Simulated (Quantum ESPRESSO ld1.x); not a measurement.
Ac V, 85 electrons, occupied as [Hg] 6p5. All-electron calculation, non-relativistic Kohn-Sham, PBE, spin-unpolarised, spherical densities, point nucleus; relativity is left out, which matters for an element this heavy. Program: ld1.x of Quantum ESPRESSO 7.5.

X-ray form factor f0, the Fourier transform of the density (f0(0) = 85):

sin(theta)/lambda (1/angstrom)  f0 (electrons)
0.05                                    84.104
0.1                                     81.612
0.15                                    78.024
0.2                                     73.926
0.25                                    69.790
0.3                                     65.884
0.4                                     59.007
0.5                                     53.109
0.6                                     47.912
0.8                                     39.475
1                                       33.209
1.25                                    27.054
1.5                                     22.120
2                                       15.923

Time and hardware: the calculation behind this needed 0.8 s of wall time on one thread (processor not recorded).
